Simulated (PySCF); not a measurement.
Cu(SMe2)(CF3), C₃H₆CuF₃S (singlet state).
Structure used (PBE0-D3(BJ)/def2-SVP), in Å, numbered top down from 1:
```
atom  x, y, z in Å
Cu1    0.7046    0.3329   -0.9815
S2     0.6026    0.2680    1.2601
C3     0.2203   -1.4675    1.5941
C4    -0.9964    1.0443    1.5908
H5    -0.6151   -1.8160    0.9718
H6    -0.0118   -1.5943    2.6608
H7     1.1219   -2.0446    1.3493
H8    -1.7870    0.6045    0.9678
H9    -1.2435    0.9410    2.6568
H10   -0.8910    2.1095    1.3451
C11    0.7189    0.3816   -2.9293
F12   -0.3530   -0.2295   -3.5042
F13    1.7990   -0.2162   -3.4975
F14    0.7114    1.6424   -3.4409
```

Method: PySCF, PBE0-D3(BJ)/def2-SVP geometry optimisation, gas phase.

Masses are those of the commonest isotopes; rigid-rotor values at the optimised geometry. 

(1) What are A, B and C (MHz)?

(2) Classify the top.

(3) Is it planar, by Δ = Ic − Ia − Ib?

(4) Give the other two planar moments, Paa and Pbb, and the rms extents of the mass along the axes.

(5) Where do the levels up to J = 5 lie, in cm⁻¹?

(6) Which lines would a microwave search look for?

Answers

(1) Ia = 176.96, Ib = 852.27, Ic = 893.72 u·Å²; 505379 MHz·u·Å²/I gives A = 2856, B = 593.0, C = 565.5 MHz.

(2) A near-prolate asymmetric top: κ = (2 × 593.0 − 2856 − 565.5)/(2856 − 565.5) = -0.98.

(3) Not planar: Δ = Ic − Ia − Ib = -135.51 u·Å². For a rigid frame Δ = −2 Σ m c², so Σ m c² = 67.76 u·Å² lies off the ab plane: 5.81 from hydrogen and 61.94 from heavier atoms. The atom farthest from that plane is 1.57 Å away.

(4) Paa = Σ m a² = (Ib + Ic − Ia)/2 = 784.51 and Pbb = Σ m b² = (Ia + Ic − Ib)/2 = 109.21 u·Å². With the mass M = 193.94 u, the rms extents √(P/M) along a, b and c are 2.01, 0.75, 0.59 Å.

(5) Above 0(0,0):
J = 1: 1(0,1) 0.0386, 1(1,1) 0.1141, 1(1,0) 0.1150
J = 2: 2(0,2) 0.1159, 2(1,2) 0.1905, 2(1,1) 0.1932, 2(2,1) 0.4197, 2(2,0) 0.4197
J = 3: 3(0,3) 0.2318, 3(1,3) 0.3050, 3(1,2) 0.3105, 3(2,2) 0.5356, 3(2,1) 0.5356, 3(3,1) 0.9153, 3(3,0) 0.9153
J = 4: 4(0,4) 0.3863, 4(1,4) 0.4578, 4(1,3) 0.4669, 4(2,3) 0.6902, 4(2,2) 0.6903, 4(3,2) 1.0699, 4(3,1) 1.0699, 4(4,1) 1.6014, 4(4,0) 1.6014
J = 5: 5(0,5) 0.5793, 5(1,5) 0.6486, 5(1,4) 0.6624, 5(2,4) 0.8834, 5(2,3) 0.8837, 5(3,3) 1.2631, 5(3,2) 1.2631, 5(4,2) 1.7947, 5(4,1) 1.7947, 5(5,1) 2.4781, 5(5,0) 2.4781
Those of J = 1 are B + C, A + C and A + B.

(6) The dipole components are |μa| = 8.94 D, |μb| = 0.00 D, |μc| = 0.92 D. The squared components, which scale the intensities, stand as 1.00 : 0.00 : 0.01 (a : b : c). Some lines, for components of 0.1 D or more:

```csv
type,branch,"J(Ka,Kc)",MHz,lower level (cm⁻¹)
a,Q,"5(1,4) ← 5(1,5)",413,0.649
c,Q,"3(1,3) ← 3(0,3)",2195,0.232
c,Q,"1(1,1) ← 1(0,1)",2263,0.039
a,R,"2(1,1) ← 1(1,0)",2344,0.115
a,R,"3(2,1) ← 2(2,0)",3476,0.420
a,R,"4(1,4) ← 3(1,3)",4578,0.305
c,R,"2(1,1) ← 1(0,1)",4635,0.039
a,R,"4(1,3) ← 3(1,2)",4688,0.311
a,R,"5(0,5) ← 4(0,4)",5787,0.386
c,R,"3(1,2) ← 2(0,2)",5835,0.116
a,R,"5(1,4) ← 4(1,3)",5860,0.467
c,Q,"3(2,2) ← 3(1,2)",6747,0.311
c,Q,"5(4,2) ← 5(3,2)",15935,1.263
c,R,"5(3,2) ← 4(2,2)",17173,0.690
```

No PBE0-D3(BJ)/def2-SVP frequencies stand behind this structure, so it isn't proved a minimum. No vibrational averaging or centrifugal distortion is included, and the geometry carries the error of its method. A rigid rotor knows nothing of internal rotation, which can split or shift real lines.

On one thread, AMD EPYC (x86_64), shared host with 64 logical CPUs at a one-minute load of 60, this took 5.2 min wall, 4.4 min CPU and 0.68 GiB of memory at its peak. That covers the optimisation of the geometry.
